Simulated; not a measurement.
Coulomb parameter of the 6d shell of neutral hassium in the model configuration [Rn] 5f14 6d7 7s1, as a second difference U = [E(n + 0.5) + E(n - 0.5) - 2 E(n)] / (0.5)^2 with all orbitals relaxed. "Bare": the charge of the atom changes with n. "Screened": the 7s shell takes up the change at fixed total charge, which measures U(6d,6d) + U(7s,7s) - 2 U(6d,7s). Calculated with a radial shooting solver on a logarithmic mesh with Libxc functionals: scalar-relativistic Kohn-Sham, r2SCAN, spin-unpolarised, spherical densities, finite nucleus; meta-GGA in the generalised Kohn-Sham scheme; Fermi nuclear charge, rms radius 5.97 fm (estimated from 0.836 A^(1/3) + 0.57 fm).

| case | configuration | E - E(n) (eV) |
|---|---|---|
| start | [Rn] 5f14 6d7 7s1 | 0.000 |
| bare +0.5 | [Rn] 5f14 6d7.5 7s1 | -1.285 |
| bare -0.5 | [Rn] 5f14 6d6.5 7s1 | 3.242 |
| screened +0.5 | [Rn] 5f14 6d7.5 7s0.5 | 1.456 |
| screened -0.5 | [Rn] 5f14 6d6.5 7s1.5 | -1.410 |

U(bare) = 7.829 eV, U(screened by 7s) = 0.183 eV, against the Slater integral F0(6d,6d) = 11.659 eV with frozen orbitals. The step up makes a negative ion, whose loosely bound charge lowers the bare value.

Run times: 5 timed runs behind this took 0.15 to 0.16 s of wall time each (median 0.15 s), on one thread (processor not recorded).
